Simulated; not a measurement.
Ts, 117 electrons, occupied as [Rn] 5f14 6d10 7s2 7p5 (a chosen configuration; the ground configuration is not known).

Calculated with a radial shooting solver on a logarithmic mesh with Libxc functionals: scalar-relativistic Kohn-Sham, PBE, spin-polarised, spherical densities, finite nucleus; open shells are filled with parallel spins first (spin-orbit coupling, left out, can overturn this in heavy ions); Fermi nuclear charge, rms radius 6.13 fm (estimated from 0.836 A^(1/3) + 0.57 fm).

Energy parts (eV):
part                       energy
total                 -1439173.72
kinetic                1989038.06
electron-nucleus      -3910465.72
Hartree                 502485.25
exchange-correlation    -20231.31

Orbitals (lengths in bohr, moments of r in powers of bohr; <r^-3> diverges for s and p1/2):
| orbital | occ. | eigenvalue (eV) | <1/r> | <r> | <r^4> | <r^-3> |
|---|---|---|---|---|---|---|
| 1s up | 1 | -217276.7 | 211.7 | 0.008966 | 4.632e-08 | - |
| 1s down | 1 | -217276.7 | 211.7 | 0.008966 | 4.632e-08 | - |
| 2s up | 1 | -45274.09 | 49.91 | 0.03774 | 5.446e-06 | - |
| 2s down | 1 | -45274.08 | 49.91 | 0.03774 | 5.446e-06 | - |
| 2p up | 3 | -32821.86 | 33.37 | 0.03921 | 7.365e-06 | 144500 |
| 2p down | 3 | -32821.86 | 33.37 | 0.03921 | 7.365e-06 | 144500 |
| 3s up | 1 | -12277.94 | 17.51 | 0.09922 | 0.0001966 | - |
| 3s down | 1 | -12277.93 | 17.51 | 0.09922 | 0.0001966 | - |
| 3p up | 3 | -8977.657 | 13.09 | 0.1105 | 0.0003175 | 38800 |
| 3p down | 3 | -8977.650 | 13.09 | 0.1105 | 0.0003175 | 38800 |
| 3d up | 5 | -7161.963 | 11.66 | 0.1026 | 0.0002612 | 3164 |
| 3d down | 5 | -7161.958 | 11.66 | 0.1026 | 0.0002612 | 3164 |
| 4s up | 1 | -3598.383 | 7.609 | 0.2115 | 0.003645 | - |
| 4s down | 1 | -3598.375 | 7.609 | 0.2115 | 0.003645 | - |
| 4p up | 3 | -2532.974 | 5.985 | 0.2416 | 0.006332 | 11490 |
| 4p down | 3 | -2532.966 | 5.985 | 0.2416 | 0.006332 | 11490 |
| 4d up | 5 | -1843.801 | 5.322 | 0.2499 | 0.007742 | 888.9 |
| 4d down | 5 | -1843.792 | 5.322 | 0.2499 | 0.007742 | 888.9 |
| 4f up | 7 | -1228.692 | 4.944 | 0.2361 | 0.006835 | 208.5 |
| 4f down | 7 | -1228.684 | 4.944 | 0.2361 | 0.006835 | 208.5 |
| 5s up | 1 | -985.0278 | 3.621 | 0.4142 | 0.05085 | - |
| 5s down | 1 | -985.0117 | 3.621 | 0.4142 | 0.05085 | - |
| 5p up | 3 | -626.2868 | 2.891 | 0.4853 | 0.09753 | 3398 |
| 5p down | 3 | -626.2723 | 2.891 | 0.4853 | 0.09752 | 3398 |
| 5d up | 5 | -370.6720 | 2.477 | 0.5439 | 0.1620 | 236.2 |
| 5d down | 5 | -370.6540 | 2.477 | 0.5439 | 0.1620 | 236.2 |
| 6s up | 1 | -206.0742 | 1.695 | 0.8215 | 0.7789 | - |
| 6s down | 1 | -206.0332 | 1.695 | 0.8215 | 0.7789 | - |
| 5f up | 7 | -140.1805 | 2.067 | 0.6251 | 0.3244 | 43.09 |
| 5f down | 7 | -140.1561 | 2.067 | 0.6251 | 0.3244 | 43.10 |
| 6p up | 3 | -103.0918 | 1.297 | 1.024 | 1.943 | 769.7 |
| 6p down | 3 | -103.0561 | 1.297 | 1.024 | 1.940 | 769.7 |
| 6d up | 5 | -31.2294 | 0.9606 | 1.351 | 6.679 | 37.19 |
| 6d down | 5 | -31.1156 | 0.9629 | 1.347 | 6.577 | 37.38 |
| 7s up | 1 | -24.7374 | 0.6919 | 1.873 | 22.64 | - |
| 7s down | 1 | -24.3730 | 0.6955 | 1.865 | 22.30 | - |
| 7p up | 3 | -6.4088 | 0.4429 | 2.844 | 139.1 | 78.68 |
| 7p down | 2 | -5.8684 | 0.4411 | 2.866 | 147.0 | 78.38 |

The highest occupied level is 7p down at -5.868 eV. The spin density at the nucleus is -67.13 e/bohr^3 (1s -2.50, 2s 1.23, 3s 0.77, 4s 0.21, 5s 0.65, 6s 0.36, 7s -67.84). The density falls to 0.001 e/bohr^3 at r = 4.85 bohr.

Run time: the run behind this needed 0.48 s of wall time on one thread (processor not recorded).
